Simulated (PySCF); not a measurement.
PySCF input:

```python
from pyscf import gto, scf, dft

mol = gto.M(
    atom='''
    C     1.59719030    0.19850803    0.10445867
    C     0.46338925   -0.77883048   -0.19216156
    C    -0.87644889   -0.31779276    0.33616147
    F    -1.25734084    0.87869393   -0.28533279
    H     1.39387359    1.17385583   -0.33824818
    H     1.72301410    0.33829457    1.18087625
    H     2.54353264   -0.16490323   -0.29846995
    H     0.37565548   -0.94347248   -1.26960819
    H     0.67488599   -1.75442217    0.25804690
    H    -0.83724573   -0.12031814    1.41107334
    H    -1.66243247   -1.04858841    0.13357339
    ''',
    basis='def2-tzvpd',
    charge=0,
    spin=0,
    verbose=4,
)

mf = dft.RKS(mol, xc='tpssh').density_fit(auxbasis='def2-universal-jkfit')
mf.grids.level = 3
mf.conv_tol = 1e-9
mf.max_cycle = 100
mf.max_memory = 1500
mf.kernel()
if not mf.converged:
    mf = mf.newton()
    mf.kernel(mf.make_rdm1())
mf.analyze()
```

Problem. Predict the final energy.

Solution. -218.47282 Eh (TPSSh/def2-TZVPD).
